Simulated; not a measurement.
Program: an electronic-structure code.

Input:

```yaml
crystal:
  periodic: [false, false, false]
  atoms:
    - { symbol: Ge, position_ang: [0.0, 0.0, 0.0] }
    - { symbol: O, position_ang: [0.0, 0.0, 2.12] }
    - { symbol: H, position_ang: [-0.9095, -0.2814, 2.4571] }
    - { symbol: Cl, position_ang: [2.0935, 0.0, -0.7393] }
    - { symbol: O, position_ang: [-0.8337, 1.4443, -0.5894] }
    - { symbol: H, position_ang: [-1.7915, 1.2136, -0.8118] }
    - { symbol: Cl, position_ang: [-1.0456, -1.8115, -0.7393] }
    - { symbol: O, position_ang: [1.0804, -1.6406, 0.6527] }
    - { symbol: Al, position_ang: [0.4764, -3.3147, 0.6824] }
    - { symbol: H, position_ang: [1.0732, -4.3766, -0.2922] }
    - { symbol: H, position_ang: [-0.6497, -3.7201, 1.683] }
    - { symbol: H, position_ang: [0.6833, -1.0376, 1.7535] }
basis:
  gaussian: { orbitals: def2-SVP }
hamiltonian:
  xc: hf
neb:
  order_check: false
  images: 7
  f_tol: 0.05
  max_iterations: 8
  final_atoms:
    - { symbol: Ge, position_ang: [0.0, 0.0, 0.0] }
    - { symbol: O, position_ang: [0.0, 0.0, 2.12] }
    - { symbol: H, position_ang: [-0.9095, -0.2814, 2.4571] }
    - { symbol: Cl, position_ang: [2.0935, 0.0, -0.7393] }
    - { symbol: O, position_ang: [-0.8337, 1.4443, -0.5894] }
    - { symbol: H, position_ang: [-1.7915, 1.2136, -0.8118] }
    - { symbol: Cl, position_ang: [-1.0456, -1.8115, -0.7393] }
    - { symbol: O, position_ang: [1.0804, -1.6406, 0.6527] }
    - { symbol: Al, position_ang: [0.4764, -3.3147, 0.6824] }
    - { symbol: H, position_ang: [1.0732, -4.3766, -0.2922] }
    - { symbol: H, position_ang: [-0.6497, -3.7201, 1.683] }
    - { symbol: H, position_ang: [0.6833, -1.0376, 1.7535] }
  initial_path:
    images:
      - { positions_ang: [[0.0, 0.0, 0.0], [0.0, 0.0, 2.12], [-0.9095, -0.2814, 2.4571], [2.0935, 0.0, -0.7393], [-0.8337, 1.4443, -0.5894], [-1.7915, 1.2136, -0.8118], [-1.0456, -1.8115, -0.7393], [1.0804, -1.6406, 0.6527], [0.4764, -3.3147, 0.6824], [1.0732, -4.3766, -0.2922], [-0.6497, -3.7201, 1.683], [0.6833, -1.0376, 1.7535]] }
      - { positions_ang: [[0.0, 0.0, 0.0], [0.0, 0.0, 2.12], [-0.9095, -0.2814, 2.4571], [2.0935, 0.0, -0.7393], [-0.8337, 1.4443, -0.5894], [-1.7915, 1.2136, -0.8118], [-1.0456, -1.8115, -0.7393], [1.0804, -1.6406, 0.6527], [0.4764, -3.3147, 0.6824], [1.0732, -4.3766, -0.2922], [-0.6497, -3.7201, 1.683], [0.6833, -1.0376, 1.7535]] }
      - { positions_ang: [[0.0, 0.0, 0.0], [0.0, 0.0, 2.12], [-0.9095, -0.2814, 2.4571], [2.0935, 0.0, -0.7393], [-0.8337, 1.4443, -0.5894], [-1.7915, 1.2136, -0.8118], [-1.0456, -1.8115, -0.7393], [1.0804, -1.6406, 0.6527], [0.4764, -3.3147, 0.6824], [1.0732, -4.3766, -0.2922], [-0.6497, -3.7201, 1.683], [0.6833, -1.0376, 1.7535]] }
      - { positions_ang: [[0.0, 0.0, 0.0], [0.0, 0.0, 2.12], [-0.9095, -0.2814, 2.4571], [2.0935, 0.0, -0.7393], [-0.8337, 1.4443, -0.5894], [-1.7915, 1.2136, -0.8118], [-1.0456, -1.8115, -0.7393], [1.0804, -1.6406, 0.6527], [0.4764, -3.3147, 0.6824], [1.0732, -4.3766, -0.2922], [-0.6497, -3.7201, 1.683], [0.6833, -1.0376, 1.7535]] }
      - { positions_ang: [[0.0, 0.0, 0.0], [0.0, 0.0, 2.12], [-0.9095, -0.2814, 2.4571], [2.0935, 0.0, -0.7393], [-0.8337, 1.4443, -0.5894], [-1.7915, 1.2136, -0.8118], [-1.0456, -1.8115, -0.7393], [1.0804, -1.6406, 0.6527], [0.4764, -3.3147, 0.6824], [1.0732, -4.3766, -0.2922], [-0.6497, -3.7201, 1.683], [0.6833, -1.0376, 1.7535]] }
      - { positions_ang: [[0.0, 0.0, 0.0], [0.0, 0.0, 2.12], [-0.9095, -0.2814, 2.4571], [2.0935, 0.0, -0.7393], [-0.8337, 1.4443, -0.5894], [-1.7915, 1.2136, -0.8118], [-1.0456, -1.8115, -0.7393], [1.0804, -1.6406, 0.6527], [0.4764, -3.3147, 0.6824], [1.0732, -4.3766, -0.2922], [-0.6497, -3.7201, 1.683], [0.6833, -1.0376, 1.7535]] }
      - { positions_ang: [[0.0, 0.0, 0.0], [0.0, 0.0, 2.12], [-0.9095, -0.2814, 2.4571], [2.0935, 0.0, -0.7393], [-0.8337, 1.4443, -0.5894], [-1.7915, 1.2136, -0.8118], [-1.0456, -1.8115, -0.7393], [1.0804, -1.6406, 0.6527], [0.4764, -3.3147, 0.6824], [1.0732, -4.3766, -0.2922], [-0.6497, -3.7201, 1.683], [0.6833, -1.0376, 1.7535]] }
      - { positions_ang: [[0.0, 0.0, 0.0], [0.0, 0.0, 2.12], [-0.9095, -0.2814, 2.4571], [2.0935, 0.0, -0.7393], [-0.8337, 1.4443, -0.5894], [-1.7915, 1.2136, -0.8118], [-1.0456, -1.8115, -0.7393], [1.0804, -1.6406, 0.6527], [0.4764, -3.3147, 0.6824], [1.0732, -4.3766, -0.2922], [-0.6497, -3.7201, 1.683], [0.6833, -1.0376, 1.7535]] }
      - { positions_ang: [[0.0, 0.0, 0.0], [0.0, 0.0, 2.12], [-0.9095, -0.2814, 2.4571], [2.0935, 0.0, -0.7393], [-0.8337, 1.4443, -0.5894], [-1.7915, 1.2136, -0.8118], [-1.0456, -1.8115, -0.7393], [1.0804, -1.6406, 0.6527], [0.4764, -3.3147, 0.6824], [1.0732, -4.3766, -0.2922], [-0.6497, -3.7201, 1.683], [0.6833, -1.0376, 1.7535]] }
  spring: -5.0
```

Launched with:

```bash
$ dft run input.yaml --threads 4 --pin off --max-ram 5120MiB --backend cpu --events-out ev --progress --plain --runs-dir out
```

What happens when this is run?

The input was rejected before any iteration.

```
Error: 2 input errors — fix all and re-run
  1. invalid value for `neb.spring`: must be finite and > 0; got -5 eV/Å²
  2. invalid value for `neb.final_atoms`: is identical to crystal.atoms — the two endpoints must differ for a path to exist
```

Time and hardware: the run behind this (12 atoms in its input) lasted 0.02 s of wall time on 4 threads of Arm Neoverse V2. The host was shared, and the program was a development build.
